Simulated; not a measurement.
`BrC1[SiH2][SiH2]1` and `C1[SiH2][SiH2]1` differ in one atom or group.

PBE0-D4/def2-TZVP geometries, multiplicity 1.

Scalar relativity is left out up to krypton. Spin–orbit coupling is left out; it splits and shifts lone-pair levels of the heavy atoms by tenths of an eV.

| property | `BrC1[SiH2][SiH2]1` |
| --- | --- |
| LUMO energy (ωB97M-V/def2-TZVPP) / eV | 0.87 |
| size of the dipole moment (ωB97M-V/def2-TZVPP) / D | 1.90 |
| LUMO energy (PBE/def2-TZVPP) / eV | -1.98 |
| HOMO–LUMO gap (PBE0/def2-TZVPP) / eV | 5.91 |
| LUMO energy (B3LYP/def2-TZVPP) / eV | -1.22 |
| LUMO energy (PBE0/def2-TZVPP) / eV | -1.07 |

Problem. Give the same properties after the change, and the shifts. (Estimate.)

Solution. Computed: 
```csv
property,`C1[SiH2][SiH2]1`,shift
LUMO energy (ωB97M-V/def2-TZVPP) / eV,1.51,0.64
size of the dipole moment (ωB97M-V/def2-TZVPP) / D,0.35,-1.55
LUMO energy (PBE/def2-TZVPP) / eV,-0.97,1.01
HOMO–LUMO gap (PBE0/def2-TZVPP) / eV,6.57,0.66
LUMO energy (B3LYP/def2-TZVPP) / eV,-0.35,0.87
LUMO energy (PBE0/def2-TZVPP) / eV,-0.15,0.92
```

With PBE0 the HOMO rises by 0.25 eV and the LUMO rises by 0.92 eV, so the gap widens by about 0.67 eV. PBE moves the HOMO by 0.22 eV and ωB97M-V by 0.24 eV. Dipoles are sizes alone; their direction can turn.

Positive LUMOs are unbound, so they and the gaps depend on the basis.

B3LYP here is the variant with VWN-RPA as its local correlation; programs differ in this.

Wall times of runs on species here (9 atoms): PBE0-D4/def2-TZVPP single point (2 runs), 3 to 3.6 s each; B97M-V/def2-TZVPP single point (2 runs), 6.5 to 10 s each; wB97M-V/def2-TZVPP single point (2 runs), 9 to 13 s each; PBE0-D4/def2-TZVP relaxation (2 runs), 18 to 33 s each; PBE0-D4/def2-TZVP vibrational analysis (2 runs), 73 s to 2.4 min each. They ran on 2 to 4 threads of AMD EPYC 7B13 or Arm Neoverse V1. The hosts were shared, and the program was a development build.
